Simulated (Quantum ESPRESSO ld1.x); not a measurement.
Task: The aim is neutral plutonium in [Rn] 5f6 7s2. This ld1.x (Quantum ESPRESSO 7.5) run was made with `OMP_NUM_THREADS=1 ld1.x < ld1.in > ld1.out`. Can the result be used? Name any fault.

```
 &input
    zed=94.0,
    iswitch=1,
    rel=1,
    dft='PZ',
    config='[Rn] 5f6 7s2',
    tr2=1e-30,
    prefix='ld1',
    max_out_wfc=37,
    file_charge='ld1.rho',
 /
```

Output (excerpt):

```
     Program LD1 v.7.5 starts

     Message from routine scf:
     warning: convergence not achieved
     --------------------------- All-electron run ----------------------------

     scalar relativistic calculation

     atomic number is 94.00
     dft =PZ   lsd =0 sic =0 latt =0  beta=0.20 tr2=1.0E-30
     Exchange-correlation= PZ
                           (   1   1   0   0   0   0   0)
     mesh =2145 r(mesh) = 100.35413 a.u. xmin = -8.00 dx = 0.00800
     1 Ry =  13.60569312 eV, c = 137.03599908

     n l     nl                  e(Ry)          e(Ha)          e(eV)
     1 0     1S 1( 2.00)     -8990.3696     -4495.1848   -122320.2105
     2 0     2S 1( 2.00)     -1694.8512      -847.4256    -23059.6255
     2 1     2P 1( 6.00)     -1396.4743      -698.2372    -19000.0013
     3 0     3S 1( 2.00)      -430.7726      -215.3863     -5860.9596
     3 1     3P 1( 6.00)      -348.4529      -174.2264     -4740.9429
     4 0     4S 1( 2.00)      -110.9966       -55.4983     -1510.1857
     4 1     4P 1( 6.00)       -84.1463       -42.0732     -1144.8690
     3 2     3D 1(10.00)      -279.6276      -139.8138     -3804.5276
     5 0     5S 1( 2.00)       -24.8072       -12.4036      -337.5193
     5 1     5P 1( 6.00)       -16.3889        -8.1944      -222.9818
     4 2     4D 1(10.00)       -58.0364       -29.0182      -789.6258
     6 0     6S 1( 2.00)        -3.6199        -1.8100       -49.2515
     5 2     5D 1(10.00)        -7.7915        -3.8957      -106.0082
     4 3     4F 1(14.00)       -30.6369       -15.3184      -416.8360
     6 1     6P 1( 6.00)        -1.6564        -0.8282       -22.5364
     5 3     5F 1( 6.00)        -0.1562        -0.0781        -2.1246
     7 0     7S 1( 2.00)        -0.2971        -0.1486        -4.0427

     final scf error:  4.3E-18 reached in 201 iterations

     Etot =  -59112.925607 Ry,  -29556.462804 Ha, -804272.325414 eV

     Ekin =   70269.755335 Ry,   35134.877667 Ha,  956068.726914 eV
     Encl = -150376.879133 Ry,  -75188.439566 Ha,-2045981.670272 eV
     Eh   =   21947.045874 Ry,   10973.522937 Ha,  298604.771118 eV
     Exc  =    -952.847683 Ry,    -476.423842 Ha,  -12964.153173 eV
```

Result: Yes, it can be used (usable despite the warning). The line at issue: tr2=1e-30. The threshold lies below the rounding noise, so the cycle runs to its limit and warns, but the energy differs from the sound run by less than 1e-5 hartree. The sound input gives -29556.463 hartree.

Cost: of two timed runs behind this (1 unconverged or failed), the shorter lasted 0.93 s of wall time and the longer 1.4 s, on one thread (processor not recorded).
